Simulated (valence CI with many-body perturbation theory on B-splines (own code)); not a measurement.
## Energy levels of Pa LXXXV

Level of theory: valence CI with perturbative core correlation (CI+MBPT): five valence electrons over a frozen Dirac-Fock core [He], radial functions for each j: 9 s, 9 p, 8 d, 6 f, 3 g, 1 h, with the one-electron correlation potential Σ1, the two-electron term Σ2, the three-electron term Σ3, Breit, model QED; selected CI, second order for the rest, scaled by the run's own slope (own B-spline code, finite nucleus).

The last digits are not significant, and no measured levels were compared; by estimate large intervals hold to a few tenths of a per cent, small ones and those within an open d or f shell to about a per cent. Among the levels kept, up to 2700 cm⁻¹ of a level comes from second order outside the variational space, and about a tenth of that is noise between levels of different J, which matters for small intervals.

Levels 1 to 40 of 40, with energies above the lowest level, (2s^2 2p1/2^2 2p3/2) J=3/2. "Leading %" is the weight of the configuration and term that name the level; weights of strongly mixed levels are sums over their largest components and can fall short, so below about 35 % the name and the second component can differ from the true leading terms, or belong to a minority configuration. In the jj column 3d3/2^4 stands for four electrons in 3d with j = 3/2. Lifetimes count E1, E2, E3, M1 and M2 decay at the calculated energies, and are blank where another channel may lead or the interval is too uncertain; long ones can be off by a factor of two.

```csv
No.,Configuration,Term,J,E (eV),Leading %,Lifetime,Second component,Leading jj
1,2s²2p³,²P°,3/2,0,49,,28 % 2s²2p³ ²D°,2s^2 2p1/2^2 2p3/2 (100 %)
2,2s²2p³,⁴S°,3/2,3736,56,2.19 ps,44 % 2s²2p³ ²D°,2s^2 2p1/2 2p3/2^2 (100 %)
3,2s²2p³,²D°,5/2,3757,100,12.2 ps,,2s^2 2p1/2 2p3/2^2 (100 %)
4,2s²2p³,²P°,1/2,3833,100,4.10 ps,,2s^2 2p1/2 2p3/2^2 (100 %)
5,2s2p⁴,⁴P,5/2,4226,68,39.6 fs,32 % 2s2p⁴ ²D,2s 2p1/2^2 2p3/2^2 (100 %)
6,2s2p⁴,²S,1/2,4370,66,11.6 fs,24 % 2s2p⁴ ⁴P,2s 2p1/2^2 2p3/2^2 (100 %)
7,2s2p⁴,²P,3/2,4371,54,6.06 fs,34 % 2s2p⁴ ²D,2s 2p1/2^2 2p3/2^2 (100 %)
8,2s²2p³,²P°,3/2,7583,50,723 fs,28 % 2s²2p³ ²D°,2s^2 2p3/2^3 (99 %)
9,2s2p⁴,⁴P,3/2,8003,87,12.3 fs,9 % 2s2p⁴ ²D,2s 2p1/2 2p3/2^3 (100 %)
10,2s2p⁴,²D,5/2,8046,68,12.4 fs,32 % 2s2p⁴ ⁴P,2s 2p1/2 2p3/2^3 (100 %)
11,2s2p⁴,²P,1/2,8144,66,5.07 fs,34 % 2s2p⁴ ⁴P,2s 2p1/2 2p3/2^3 (100 %)
12,2s2p⁴,²D,3/2,8148,57,5.12 fs,42 % 2s2p⁴ ²P,2s 2p1/2 2p3/2^3 (100 %)
13,2p⁵,²P°,3/2,8689,99,4.13 fs,,2p1/2^2 2p3/2^3 (99 %)
14,2s2p⁴,⁴P,1/2,11912,42,5.98 fs,34 % 2s2p⁴ ²S,2s 2p3/2^4 (100 %)
15,2p⁵,²P°,1/2,12468,100,3.07 fs,,2p1/2 2p3/2^4 (100 %)
16,2s²2p²3s,⁴P,1/2,13219,45,1.48 fs,33 % 2s²2p²3s ²S,2s^2 2p1/2^2 3s (100 %)
17,2s²2p²3p,²P°,1/2,13368,47,98.5 fs,38 % 2s²2p²3p ⁴D°,2s^2 2p1/2^2 3p1/2 (100 %)
18,2s²2p²3p,²P°,3/2,14487,36,54.6 fs,19 % 2s²2p²3p ⁴D°,2s^2 2p1/2^2 3p3/2 (100 %)
19,2s²2p²3d,²D,3/2,14601,44,1.63 fs,32 % 2s²2p²3d ⁴F,2s^2 2p1/2^2 3d3/2 (100 %)
20,2s²2p²3d,²D,5/2,14875,37,287 as,18 % 2s²2p²3d ⁴D,2s^2 2p1/2^2 3d5/2 (100 %)
21,2s²2p²3s,⁴P,3/2,16984,88,2.44 fs,10 % 2s²2p²3s ²P,2s^2 2p1/2 2p3/2 3s (100 %)
22,2s²2p²3s,²P,1/2,16998,67,1.09 fs,33 % 2s²2p²3s ⁴P,2s^2 2p1/2 2p3/2 3s (100 %)
23,2s²2p²3s,²D,5/2,17003,66,2.17 fs,34 % 2s²2p²3s ⁴P,2s^2 2p1/2 2p3/2 3s (100 %)
24,2s²2p²3s,²D,3/2,17013,64,1.15 fs,35 % 2s²2p²3s ²P,2s^2 2p1/2 2p3/2 3s (100 %)
25,2s²2p²3p,⁴P°,1/2,17130,49,155 fs,28 % 2s²2p²3p ⁴D°,2s^2 2p1/2 2p3/2 3p1/2 (100 %)
26,2s²2p²3p,⁴D°,3/2,17136,54,131 fs,23 % 2s²2p²3p ²D°,2s^2 2p1/2 2p3/2 3p1/2 (100 %)
27,2s²2p²3p,²F°,5/2,17147,51,106 fs,30 % 2s²2p²3p ²D°,2s^2 2p1/2 2p3/2 3p1/2 (100 %)
28,2s²2p²3p,²P°,3/2,17213,43,72.7 fs,24 % 2s²2p²3p ²D°,2s^2 2p1/2 2p3/2 3p1/2 (99 %)
29,2s2p³3s,⁴P°,5/2,17422,49,2.92 fs,24 % 2s2p³3s ⁶S°,2s 2p1/2^2 2p3/2 3s (100 %)
30,2s2p³3s,²P°,3/2,17462,36,1.26 fs,22 % 2s2p³3s ⁴S°,2s 2p1/2^2 2p3/2 3s (99 %)
31,2s2p³3s,²P°,1/2,17552,44,1.10 fs,29 % 2s2p³3s ⁴D°,2s 2p1/2^2 2p3/2 3s (100 %)
32,2s2p³3s,²P°,3/2,17566,40,2.25 fs,20 % 2s2p³3s ⁴S°,2s 2p1/2^2 2p3/2 3s (100 %)
33,2s2p³3p,²D,5/2,17583,27,775 as,19 % 2s2p³3p ⁴D,2s 2p1/2^2 2p3/2 3p1/2 (100 %)
34,2s2p³3p,⁴P,3/2,17584,30,1.98 fs,19 % 2s2p³3p ⁶P,2s 2p1/2^2 2p3/2 3p1/2 (100 %)
35,2s2p³3p,²P,1/2,17700,37,713 as,19 % 2s2p³3p ⁴P,2s 2p1/2^2 2p3/2 3p1/2 (100 %)
36,2s2p³3p,²D,3/2,17701,36,1.08 fs,20 % 2s2p³3p ⁴F,2s 2p1/2^2 2p3/2 3p1/2 (100 %)
37,2s²2p²3p,⁴D°,5/2,18237,51,52.6 fs,35 % 2s²2p²3p ⁴P°,2s^2 2p1/2 2p3/2 3p3/2 (100 %)
38,2s²2p²3p,²P°,1/2,18242,37,47.8 fs,30 % 2s²2p²3p ⁴P°,2s^2 2p1/2 2p3/2 3p3/2 (100 %)
39,2s²2p²3p,²D°,3/2,18247,53,46.2 fs,18 % 2s²2p²3p ²P°,2s^2 2p1/2 2p3/2 3p3/2 (100 %)
40,2s²2p²3p,²F°,7/2,18252,66,46.4 fs,34 % 2s²2p²3p ⁴D°,2s^2 2p1/2 2p3/2 3p3/2 (100 %)
```

The ionisation energy to 2s²2p² ³P0 of the next ion comes out as 25970 eV (NIST: 25970 ± 200 eV (theoretical)). All 40 levels together are meant to be complete up to 18254 eV.

The run behind this took 44 s on one thread of Arm Neoverse N1. The host was shared with other jobs.
